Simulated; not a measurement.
Results of a calculation; reference values are marked as such.
Correlation energies from several functionals, in hartree. Species: B2+ [He] 2s1; B4+ 1s1; Po+ [Hg] 6p3. Code: a radial shooting solver on a logarithmic mesh with Libxc functionals. Model: non-relativistic Kohn-Sham, PBE, spin-polarised, spherical densities, point nucleus. Every spin shell is full or empty, so the densities are truly spherical. Functionals are evaluated on that one density, not self-consistently.

| functional | B2+ | B4+ | Po+ |
|---|---|---|---|
| PW92 | -0.18949 | -0.040547 | -8.6982 |
| VWN5 | -0.19042 | -0.040476 | -8.7337 |
| Wigner | -0.11104 | 0 | -4.4286 |
| Chachiyo | -0.18594 | -0.040122 | -8.6036 |
| PBEsol | -0.071135 | -0.0086896 | -5.7401 |
| LYP | -0.067173 | 0 | -4.5050 |
| P86 | -0.057615 | 0.0041538 | -5.7647 |
| PW91 | -0.065173 | -0.0083052 | -5.5039 |
| AM05 | -0.16577 | -0.035391 | -8.2058 |
| OP (B88) | -0.072827 | 0 | -4.4149 |
| TPSS | -0.053629 | 0 | -5.1263 |
| revTPSS | -0.056388 | 0 | -5.1690 |
| SCAN | -0.052952 | 0 | -5.1588 |
| r2SCAN | -0.053034 | 0 | -5.1772 |
| Tao-Mo | -0.038441 | 0 | -5.0162 |

Time and hardware: 3 timed runs behind this took 0.05 to 0.31 s of wall time each, on one thread (processor not recorded).
